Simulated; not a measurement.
Isolated molecules relaxed with PBE0-D4/def2-TZVP; ΔE leaves out vibrations. CBS: MP2 limit from def2 TZ/QZ plus the TZ coupled-cluster correction, frozen cores. This one scheme is used for every species. Functionals use def2-TZVPP. HSE06 is defined as in plane-wave codes. Each species was taken in one conformer, which may not be the lowest.

`C#C[Si](F)(Cl)Cl` + NH₃ → `N[Si](F)(Cl)Cl` + `C#C`  (ligand exchange at the Si–C bond)

`C#C[Si](F)(Cl)Cl`:

```xyz
7

C     0.989    1.265    1.213
C     0.368    0.506    0.514
Si   -0.541   -0.627   -0.546
F    -1.887   -1.044    0.164
Cl    0.538   -2.302   -0.880
Cl   -1.005    0.263   -2.298
H     1.538    1.938    1.832
```

NH₃:

Cartesian coordinates in Å:
```
N 0.218 -0.162 -0.074
H 0.014 -0.237 0.915
H 0.392 0.817 -0.269
H -0.625 -0.418 -0.572
```

`N[Si](F)(Cl)Cl`:

Z-matrix (Å, degrees):
```
Si
F 1 1.585
Cl 1 2.027 2 105.7
N 1 1.676 2 114.8 3 120.5
Cl 1 2.027 2 105.7 3 -119.0
H 4 1.005 1 122.5 2 -82.5
H 4 1.005 1 122.4 2 83.0
```

`C#C`:

```xyz
4

C    -0.090    0.583    0.099
C     0.090   -0.583   -0.099
H    -0.249    1.621    0.275
H     0.249   -1.621   -0.275
```

Problem. Is it downhill or uphill in electronic energy at CCSD(T)/CBS, and by how much? (Estimate.)

Solution. The program gave: Downhill: ΔE = -34.2 kJ/mol.

Problem. What do these levels give: LDA (SPW92), B97M-V, HSE06-D4, PBE0, MP2/def2-SVP, CCSD(T)/def2-SVP? (An estimate is asked.)

Solution. The calculation gave: LDA (SPW92) -38.1, B97M-V -29.2, HSE06-D4 -32.2, PBE0 -33.4, MP2/def2-SVP -31.5, CCSD(T)/def2-SVP -31.8 kJ/mol.

Problem. What do rigid-rotor, harmonic-oscillator terms from PBE0-D4/def2-TZVP frequencies (298.15 K, 1 bar) make of the CCSD(T)/CBS value? (Estimate.)

Solution. Computed: ΔZPE = -2.6 kJ/mol, ΔH = -37.7 kJ/mol, ΔS = -3 J/(mol·K), ΔG = -36.8 kJ/mol.

Largest T1 diagnostic among the species: 0.013.

From r2SCAN to r2SCAN0 (25 % exact exchange), in def2-TZVPP and without D4, ΔE moves by −4.4 kJ/mol. Leaving LDA and LC-ωPBE aside and taking each functional with its dispersion term where it has one, the values, not all of them listed here, spread over 14.6 kJ/mol, from CAM-B3LYP-D4 to revPBE-D4. LDA lies −10.3 kJ/mol from PBE without D4. In def2-TZVPP, CCSD(T) changes the Hartree–Fock value by +12.7 kJ/mol (the triples alone add +3.1 kJ/mol) and MP2 changes it by +15.0 kJ/mol.

Wall times of runs on species here (4 to 7 atoms): revPBE-D4/def2-TZVPP single point (4 runs), 0.3 to 1.1 s each; CCSD(T)/def2-SVP single point (4 runs), 0.25 to 2.1 s each; CAM-B3LYP-D4/def2-TZVPP single point (4 runs), 0.4 to 19 s each; B97M-V/def2-TZVPP single point (4 runs), 0.85 to 3.6 s each; PBE0-D4/def2-TZVP relaxation (4 runs), 2.4 to 43 s each; PBE0-D4/def2-TZVP vibrational analysis (4 runs), 6 to 66 s each. They ran on 2 to 4 threads of AMD EPYC 7R13 (where recorded). Some hosts were shared, and the program was a development build.
